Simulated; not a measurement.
Calculated with an electronic-structure code (gas phase, PBE0-D4/def2-TZVP geometries, no zero-point term in ΔE). CCSD(T)/CBS adds triple-zeta CCSD(T) − MP2 to the extrapolated MP2 energy (def2 sets, frozen cores). DFT in def2-TZVPP. Elements past krypton have def2 core potentials. For Ga, In, Se outer-core shells are correlated without core-valence functions, which leaves a few kJ/mol of doubt a bond. Scalar relativity is left out up to krypton. Each species was taken in one conformer, which may not be the lowest.

`[Cl][In]([Cl])[CH]1BO1` + `[GaH2][SeH]` → `[Cl][In]([Cl])[SeH]` + `[GaH2][CH]1BO1`  (redistribution)

Is it downhill or uphill in electronic energy at CCSD(T)/CBS, and by how much? (An estimate is asked.)

The calculation gave: Nearly level: ΔE = -0.5 kcal/mol.

What do these levels give: BLYP-D4, PBE-QIDH, PBE, LC-ωPBE, SCS-MP2/def2-TZVPP, MP2/CBS(def2)? (Best estimate.)

The program gave: BLYP-D4 0.4, PBE-QIDH 0.2, PBE 0.9, LC-ωPBE 0.0, SCS-MP2/def2-TZVPP 0.2, MP2/CBS(def2) -0.8 kcal/mol.

What do rigid-rotor, harmonic-oscillator terms from PBE0-D4/def2-TZVP frequencies (298.15 K, 1 bar) make of the CCSD(T)/CBS value? (Estimate.)

The calculation gave: ΔZPE = -0.2 kcal/mol, ΔH = -0.6 kcal/mol, ΔS = -2 J/(mol·K), ΔG = -0.5 kcal/mol. Modes under 50 cm⁻¹ make the entropy rough.

Largest T1 diagnostic among the species: 0.016.

From BLYP to BHLYP (50 % exact exchange), in def2-TZVPP and without D4, ΔE moves by −0.7 kcal/mol. In def2-TZVPP, CCSD(T) changes the Hartree–Fock value by +1.2 kcal/mol (the triples alone add +0.1 kcal/mol) and MP2 changes it by +0.8 kcal/mol.

Wall-clock times of runs on species here (5 to 8 atoms): BLYP-D4/def2-TZVPP single point (4 runs), 1.4 to 2 s each; PBE0-D4/def2-TZVPP single point (4 runs), 2 to 3.6 s each; PBE0-D4/def2-TZVP relaxation (4 runs), 12 to 65 s each; PBE0-D4/def2-TZVP vibrational analysis (4 runs), 51 s to 2.4 min each. They ran on 2 to 4 threads of Arm Neoverse V1 or Intel Xeon Platinum 8488C (where recorded). Some hosts were shared with other jobs. The program was a development build.
